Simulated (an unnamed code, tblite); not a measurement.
Cost and result up the ladder for ZnMe(OMe) (C2H6OZn) (10 atoms). Charge 0, multiplicity 1. Geometry: PBE-D4/def2-SVP.

```xyz
10

Zn    0.188    0.505    0.315
C    -0.061    2.414    0.280
H    -0.180    2.780   -0.760
H     0.816    2.928    0.725
H    -0.962    2.709    0.854
O     0.533   -1.243    0.495
C     0.025   -2.273   -0.303
H     0.307   -2.197   -1.385
H    -1.092   -2.368   -0.272
H     0.426   -3.253    0.051
```

The unnamed code on 4 threads of Intel Xeon on a shared host; xTB runs through tblite. Times are rough, summed over both states, and most runs start from the orbitals of an earlier one. No level here is sound enough to serve as a yardstick. The other state is a triplet.

The xTB rows come from tblite. HOMO above LUMO, or a gap near zero within one spin, warns that the state may not be the lowest or that an electron is smeared out.

xTB has no spin-polarisation term.

```
                            level  functions  wall time  vertical triplet (eV)                                  remarks
                         GFN2-xTB         22          –                   5.17                                        –
                         GFN1-xTB         28          –                   5.28                                        –
                 PBE-D4/def2-TZVP        177      6.6 s                   4.99  gap within one spin near zero (triplet)
r2SCAN-D4/def2-TZVP (with forces)        177       17 s                   5.08                                        –
```

Wall-clock times with 10 atoms in the input: PBE-D4/def2-TZVP single point in the unnamed code (2 runs), 1.8 to 4.8 s each on 4 threads; r2SCAN-D4/def2-TZVP single point in the unnamed code (2 runs), 3.7 to 14 s each on 4 threads. They ran on Intel Xeon at 2.7 GHz. The times give a sense of scale, and aren't a controlled comparison. The machines were shared with other jobs. The unnamed code was a development build.
